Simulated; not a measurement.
A set of 12 reactions (ligand exchange), with CCSD(T)/CBS values in kJ/mol:

```tsv
reaction	ΔE
`C[SiH](S)O[SiH3]` + CH₃NH₂ → `CN[SiH](C)S` + `O[SiH3]`	66.7
`S[SiH]1BN1` + NH₃ → `N[SiH]1BN1` + H₂S	5.9
`BC(B)(C)F` + `[SH][GaH][Cl]` → `B[S][GaH][Cl]` + `BC(C)F`	-84.5
`BN([SiH3])CC` + `CC(N)O` → `BNC(C)O` + `CCN[SiH3]`	-6.2
`C#C[SiH2]S[SiH3]` + H–F → `F[SiH2]S[SiH3]` + `C#C`	-95.5
`[CH3][Y]([F])[F]` + H–F → `[F][Y]([F])[F]` + CH₄	-254.6
`[SiH3]CO[SiH2]Cl` + `O[SiH2][SiH2]O` → `O[SiH2][SiH2]O[SiH3]` + `CO[SiH2]Cl`	-120.3
`[BH2][GeH2][CH2][SiH3]` + `N=[C](O)[GaH2]` → `O/[C]([GaH2])=N/[SiH3]` + `[BH2][GeH2][CH3]`	-58.1
`C[NH][SnH]([Cl])[O]C` + HCl → `C[NH][SnH]([Cl])[Cl]` + CH₃OH	-68.0
`SC[SiH]1CN1` + PH₃ → `P[SiH]1CN1` + CH₃SH	-17.7
`[NH2][Al]([Cl])[Br]` + H₂S → `[NH2][Al]([SH])[Cl]` + HBr	51.9
`[Br][Mg][Br]` + HCl → `[Cl][Mg][Br]` + HBr	9.3
```

Gas-phase electronic energies from the program, PBE0-D4/def2-TZVP geometries. CBS: MP2 limit from def2 TZ/QZ plus the TZ coupled-cluster correction, frozen cores. This one scheme is used for every species. DFT in def2-TZVPP. Elements past krypton have def2 core potentials. For Br, Ga, Ge, Mg, Sn, Y outer-core shells are correlated without core-valence functions, which leaves a few kJ/mol of doubt a bond. Scalar relativity is left out up to krypton. Each species was taken in one conformer, which may not be the lowest.

Q: Give the mean, mean absolute and largest difference (level minus CCSD(T)/CBS, kJ/mol) for: PBE-D4, ωB97X-V, ωB97M-V, B2PLYP, PBE, r2SCAN, PBE0, CCSD(T)/def2-TZVPP, HF/def2-QZVPP, MP2/def2-QZVPP, SCS-MP2/def2-QZVPP, HF/CBS(def2), MP2/CBS(def2), CCSD/CBS(def2). (An estimate is asked.)

A: the program gave:
```json
{"level": "PBE-D4", "mean": "1.4", "mean absolute": "6.4", "largest": "16.9"}
{"level": "ωB97X-V", "mean": "-1.8", "mean absolute": "2.9", "largest": "-10.7"}
{"level": "ωB97M-V", "mean": "-0.6", "mean absolute": "3.3", "largest": "9.3"}
{"level": "B2PLYP", "mean": "-3.4", "mean absolute": "3.6", "largest": "-10.5"}
{"level": "PBE", "mean": "0.0", "mean absolute": "6.7", "largest": "15.7"}
{"level": "r2SCAN", "mean": "-1.9", "mean absolute": "4.6", "largest": "11.1"}
{"level": "PBE0", "mean": "-0.8", "mean absolute": "5.0", "largest": "-11.8"}
{"level": "CCSD(T)/def2-TZVPP", "mean": "0.4", "mean absolute": "1.3", "largest": "4.8"}
{"level": "HF/def2-QZVPP", "mean": "-10.1", "mean absolute": "14.3", "largest": "-36.0"}
{"level": "MP2/def2-QZVPP", "mean": "0.0", "mean absolute": "1.8", "largest": "4.4"}
{"level": "SCS-MP2/def2-QZVPP", "mean": "-2.0", "mean absolute": "2.7", "largest": "-7.2"}
{"level": "HF/CBS(def2)", "mean": "-10.2", "mean absolute": "14.4", "largest": "-35.9"}
{"level": "MP2/CBS(def2)", "mean": "0.1", "mean absolute": "2.1", "largest": "5.1"}
{"level": "CCSD/CBS(def2)", "mean": "-1.3", "mean absolute": "2.1", "largest": "-4.4"}
```

The largest T1 diagnostic in the set is 0.015, for `[F][Y]([F])[F]` (customary mark 0.02).

CCSD(T)/CBS is a level of theory with its own doubt, and the functionals carry their triple-zeta basis error, so these figures describe this set and don't rank the functionals.

Wall-clock times of runs on species here (2 to 15 atoms): PBE-D4/def2-TZVPP single point (44 runs), 0.2 to 11 s each on 2 to 4 threads, plus one NVIDIA H100 GPU for one of the runs; B97M-V/def2-TZVPP single point (35 runs), 0.45 to 22 s each on 2 to 4 threads; CCSD(T)/def2-QZVPP single point (12 runs), 0.75 to 87 s each on 2 to 4 threads, plus one NVIDIA H100 GPU for 2 of the runs; wB97M-V/def2-TZVPP single point (44 runs), 0.55 to 26 s each on 2 to 4 threads, plus one NVIDIA H100 GPU for one of the runs; PBE0-D4/def2-TZVP relaxation (44 runs), 0.6 s to 6.5 min each on 2 to 4 threads, plus one NVIDIA H100 GPU for one of the runs; PBE0-D4/def2-TZVP vibrational analysis (35 runs), 1.2 s to 8.5 min each on 2 to 4 threads. They ran on various AMD EPYC, Arm Neoverse and Intel Xeon processors (where recorded). Some hosts and some GPUs were shared, so the times are rough. The program was a development build.
